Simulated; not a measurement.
Ideal-gas functions of `BrC1BC1` at 800 K and 1 bar, from a frequency run at PBE0-D4/def2-TZVP.

Molar mass 118.77 g/mol, point group C1 (symmetry number 1), electronic degeneracy 1, moments of inertia 30.802, 182.096, 190.982 u Å². Harmonic wavenumbers (cm⁻¹, unscaled): 96, 270, 471, 573, 682, 786, 893, 948, 960, 999, 1048, 1165, 1253, 1391, 2755, 3115, 3188, 3213.

Use S(trans) = R[1.5 ln M + 2.5 ln T − 1.1517]; rotational temperatures θ = 24.2544 K / I; S(rot) = R[ln(√π/σ · √(T³/θAθBθC)) + 1.5]; for each mode x = 1.438777 ν̃/T, S = R[x/(eˣ − 1) − ln(1 − e⁻ˣ)] and H = RT x/(eˣ − 1); 1 cm⁻¹ = 0.0119627 kJ/mol; R = 8.31446 J/(mol·K).

**Question.** By hand: the entropy, in J/(mol·K).

**Answer.** Translation 189.0. Rotation: θ = 0.7874, 0.1332, 0.127 K, giving 118.6. Vibration, mode by mode: 22.93, 14.40, 9.94, 8.42, 7.12, 6.10, 5.21, 4.82, 4.74, 4.48, 4.18, 3.54, 3.12, 2.57, 0.35, 0.20, 0.18, 0.17, in all 102.5. Electronic 0.0. Sum 410.1 J/(mol·K).

**Question.** By hand: H − E and G − E in kJ/mol, counted from the electronic energy.

**Answer.** Zero-point energy ½ × 23806 × 0.0119627 = 142.4; thermal vibration 43.8; translation, rotation and pV give 4 RT = 26.6. H − E = 212.8 kJ/mol, and G − E = 212.8 − 800 × 410.1/1000 = -115.3 kJ/mol.

Vibration gives 25 % of the entropy, 22.9 J/(mol·K) of it from the mode under 150 cm⁻¹: soft modes count most, and the harmonic formula is weakest for them. The sum counts one conformer and one mirror image; others add a mixing term.

Wall times of runs on this molecule (8 atoms): PBE0-D4/def2-TZVP relaxation, 47 s; PBE0-D4/def2-TZVP vibrational analysis, 2.2 min. They ran on 2 threads of Arm Neoverse V2. The hosts were shared, so the times are rough. The program was a development build.
